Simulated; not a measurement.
The numbers below are computed, except where a source is named.
All-electron atom: the chromium ion Cr+ in [Ar] 3d5 (the NIST ground configuration).

Level of theory: scalar-relativistic Kohn-Sham, r2SCAN, spin-polarised, spherical densities, finite nucleus; open shells are filled with parallel spins first; meta-GGA in the generalised Kohn-Sham scheme; Fermi nuclear charge, rms radius 3.6452 fm (a radial shooting solver on a logarithmic mesh with Libxc functionals).

Energy parts (eV):
part                      energy
total                 -28590.701
kinetic                28881.537
electron-nucleus      -68089.847
Hartree                11950.325
exchange-correlation   -1332.716

Orbitals (lengths in bohr, moments of r in powers of bohr; r(90%) holds 90 % of the orbital's charge):
orbital  occ.  eigenvalue (eV)     <r^2>  r(90%)
1s down     1        -5908.693  0.005435   0.114
1s up       1        -5908.640  0.005435   0.113
2s up       1        -681.5596    0.1013   0.454
2s down     1        -679.4522    0.1008   0.453
2p up       3        -572.2036   0.08323   0.426
2p down     3        -570.5989   0.08269   0.425
3s up       1         -84.9895    0.9443    1.36
3s down     1         -79.2214    0.9506    1.36
3p up       3         -55.3256     1.109    1.50
3p down     3         -49.5294     1.118    1.50
3d up       5         -10.9993     2.493    2.42

The highest occupied level is 3d up at -10.999 eV. Summed over all electrons, <r^2> = 21.75 bohr^2, which gives a Langevin (diamagnetic) susceptibility term of -17.2 x 10^-6 cm^3/mol.

The calculation behind this took 0.19 s of wall time on one thread (processor not recorded).
